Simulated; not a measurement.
The input (input.yaml):

```yaml
crystal:
  periodic: [false, false, false]
  atoms:
    - { symbol: Si, position_ang: [0.4205, 0.4396, 0.1229] }
    - { symbol: "N", position_ang: [0.6812, -1.6658, 0.1072] }
    - { symbol: C, position_ang: [-0.1077, 0.4994, -1.7232] }
    - { symbol: C, position_ang: [-1.1564, 0.8215, 1.1037] }
    - { symbol: H, position_ang: [1.5802, 1.3256, 0.1574] }
    - { symbol: H, position_ang: [1.1671, -1.2866, 1.2911] }
    - { symbol: F, position_ang: [1.2868, -0.2052, 1.8116] }
    - { symbol: H, position_ang: [1.3537, -2.0142, -0.5543] }
    - { symbol: H, position_ang: [-0.1406, -2.244, 0.1105] }
    - { symbol: H, position_ang: [-0.4031, 1.5078, -1.9976] }
    - { symbol: H, position_ang: [-0.9458, -0.1519, -1.9465] }
    - { symbol: H, position_ang: [0.7057, 0.2155, -2.3838] }
    - { symbol: H, position_ang: [-1.3004, 1.8956, 1.1353] }
    - { symbol: H, position_ang: [-1.1034, 0.4696, 2.1265] }
    - { symbol: H, position_ang: [-2.038, 0.3931, 0.6393] }
basis:
  gaussian: { orbitals: def2-SVP }
hamiltonian:
  xc: pbe
  dispersion: d4
relax:
  f_tol: 0.15
  max_steps: 25
  restrain:
    - { distance: [0, 6], at: 1.68, k: 30.0 }
    - { distance: [5, 1], at: 1.02, k: 30.0 }
    - { distance: [0, 1], at: 3.12, k: 30.0 }
    - { distance: [5, 6], at: 2.18, k: 30.0 }
```

Launched with:

```bash
$ dft run input.yaml --threads 4 --pin off --max-ram 5120MiB --backend cpu --events-out ev --progress --plain --runs-dir out
```

Hardware: 4 threads of Arm Neoverse N1, with other jobs on the host.

Roughly how long does this run take, and how much memory?

34 s, with a peak of 0.17 GiB, for 13 ionic steps.
